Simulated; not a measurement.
Species: tert-butylsilane, C4H12Si (charge 0, singlet). SMILES: [SiH3]C(C)(C)C
Geometry from a B3LYP-D3(BJ)/def2-TZVP optimisation:
```xyz
17

C      0.6025    -1.5649    -0.2662
C     -0.2157    -0.3044     0.0503
C     -1.4291    -0.2278    -0.8881
C     -0.6939    -0.3524     1.5090
Si     0.8713     1.2293    -0.2033
H      0.9559    -1.5688    -1.2997
H      1.4732    -1.6565     0.3870
H     -0.0124    -2.4598    -0.1241
H     -1.1275    -0.1976    -1.9375
H     -2.0670    -1.1076    -0.7530
H     -2.0397     0.6556    -0.6883
H     -1.3235    -1.2337     1.6711
H      0.1438    -0.4131     2.2074
H     -1.2858     0.5277     1.7698
H      2.0529     1.1790     0.6940
H      1.3469     1.2987    -1.6079
H      0.1020     2.4630     0.0968
```

Wanted: atomisation energy (electronic, to ground-state atoms); the coupled-cluster value holds the core correlation from cc-pwCVTZ, in kcal/mol. Correlated levels leave the core frozen unless marked. Open shells are spin-unrestricted. Spin-orbit coupling is left out. Non-relativistic. CBS(X,Y): correlation extrapolated as X^-3; Hartree-Fock from the larger set.

Level to compare with: CCSD(T)/CBS(cc-pV(T+d)Z,cc-pV(Q+d)Z) plus the core term, 1513.4 kcal/mol. It is a level with limits of its own, and the differences hold the functionals' basis error too.

### Question
Rank these functionals by how close they come to CCSD(T)/CBS(cc-pV(T+d)Z,cc-pV(Q+d)Z), closest first: r2SCANh/def2-TZVPD; wB97X-V/def2-TZVPD; r2SCAN0/def2-TZVPD.

### Answer
wB97X-V/def2-TZVPD (range-separated hybrid with VV10, 1511.3 kcal/mol, difference -2.1), r2SCANh/def2-TZVPD (hybrid meta-GGA, 1501.9 kcal/mol, difference -11.5), r2SCAN0/def2-TZVPD (hybrid meta-GGA, 1496.4 kcal/mol, difference -17.0)
